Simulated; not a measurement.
InCl2(CN) (InCNCl2). The state is a singlet with charge 0. Geometry PBE0-D4/def2-SVP.

| atom | x (Å) | y (Å) | z (Å) |
| --- | --- | --- | --- |
| In1 | -0.125 | -0.288 | -0.509 |
| Cl2 | -2.177 | -0.017 | -1.547 |
| Cl3 | 1.423 | -1.708 | -1.484 |
| C4 | 0.319 | 0.728 | 1.276 |
| N5 | 0.560 | 1.285 | 2.265 |

In the def2 sets In takes a core potential; there is no spin–orbit coupling. LC-ωPBE has ω = 0.4 bohr⁻¹.

Question: Estimate the orbital energies around the gap (eV) with LDA (SPW92)/def2-TZVP, PBE-D4/def2-TZVP, r2SCAN-D4/def2-TZVP, r2SCAN-D4/def2-TZVPD, LC-ωPBE/def2-TZVP.

Answer: 
| orbital | LDA (SPW92)/def2-TZVP | PBE-D4/def2-TZVP | r2SCAN-D4/def2-TZVP | r2SCAN-D4/def2-TZVPD | LC-ωPBE/def2-TZVP |
| --- | --- | --- | --- | --- | --- |
| HOMO−5 | -9.22 | -9.00 | -9.45 | -9.47 | -13.52 |
| HOMO−4 | -9.16 | -8.97 | -9.28 | -9.30 | -13.19 |
| HOMO−3 | -8.84 | -8.63 | -9.00 | -9.02 | -12.94 |
| HOMO−2 | -8.53 | -8.34 | -8.72 | -8.74 | -12.61 |
| HOMO−1 | -8.44 | -8.25 | -8.63 | -8.65 | -12.54 |
| HOMO | -8.40 | -8.21 | -8.59 | -8.61 | -12.48 |
| LUMO | -4.04 | -3.70 | -3.51 | -3.54 | -0.68 |
| LUMO+1 | -3.79 | -3.46 | -3.29 | -3.31 | -0.52 |
| LUMO+2 | -2.16 | -1.86 | -1.66 | -1.69 | 1.22 |
| LUMO+3 | -0.62 | -0.36 | -0.07 | -0.11 | 2.41 |
| LUMO+4 | 0.29 | 0.47 | 1.02 | 0.09 | 2.49 |
| LUMO+5 | 0.44 | 0.55 | 1.19 | 0.82 | 2.85 |

Cost: 5 timed runs behind this (inputs of 5 atoms) took 0.95 to 5.5 s of wall time each (median 2.2 s), on 4 threads of Arm Neoverse V2. Of these: PBE-D4/def2-TZVP single point, 1.6 s; LC-wPBE/def2-TZVP single point, 2.2 s; r2SCAN-D4/def2-TZVP single point, 3.8 s; r2SCAN-D4/def2-TZVPD single point, 5.5 s. The times give a sense of scale, and aren't a controlled comparison. The hosts were shared, and the program was a development build.
